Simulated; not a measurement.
Results of a calculation; reference values are marked as such.
Rb3+, 34 electrons, occupied as [Ar] 3d9 4s2 4p4 4f1 (not the ground configuration). Code: a radial shooting solver on a logarithmic mesh with Libxc functionals. Model: scalar-relativistic Kohn-Sham, PBE, spin-polarised, spherical densities, point nucleus; open shells are filled with parallel spins first (spin-orbit coupling, left out, can overturn this in heavy ions).

Radial electron density D(r) = 4 pi r^2 rho(r):

```
   r/bohr * D(r) (the largest magnitude, 55.5, reaches the edge; | marks zero)
 0.002422 |  *
 0.002797 |  *
  0.00323 |   *
 0.003761 |     *
 0.004343 |      *
 0.005016 |        *
 0.005793 |          *
  0.00669 |            *
 0.007726 |               *
 0.008923 |                   *
  0.01031 |                       *
   0.0119 |                           *
  0.01374 |                               *
  0.01587 |                                   *
  0.01833 |                                       *
  0.02134 |                                          *
  0.02465 |                                            *
  0.02846 |                                             *
  0.03287 |                                            *
  0.03796 |                                          *
  0.04384 |                                        *
  0.05063 |                                      *
  0.05848 |                                     *
  0.06753 |                                      *
  0.07799 |                                          *
  0.09007 |                                              *
    0.104 |                                                   *
   0.1201 |                                                      *
   0.1399 |                                                     *
   0.1615 |                                                *
   0.1865 |                                         *
   0.2154 |                                  *
   0.2488 |                              *
   0.2873 |                              *
   0.3318 |                                  *
   0.3832 |                                     *
   0.4426 |                                    *
   0.5111 |                                *
   0.5903 |                        *
   0.6817 |                *
   0.7873 |          *
   0.9166 |       *
    1.059 |      *
    1.222 |     *
    1.412 |    *
     1.63 |   *
    1.883 |  *
    2.175 |*
    2.511 |*
      2.9 *
     3.35 *
    3.869 *
    4.468 *
    5.201 *
    6.007 *
    6.937 *
    8.012 *
    9.252 *
    10.69 *
```

D(r) has 3 maxima, at r = 0.0282, 0.125, 0.409 bohr, and minima at 0.0580, 0.263 bohr, inside which lie 2.06, 11.00 electrons.

Cost: the run behind this took 0.18 s of wall time on one thread (processor not recorded).
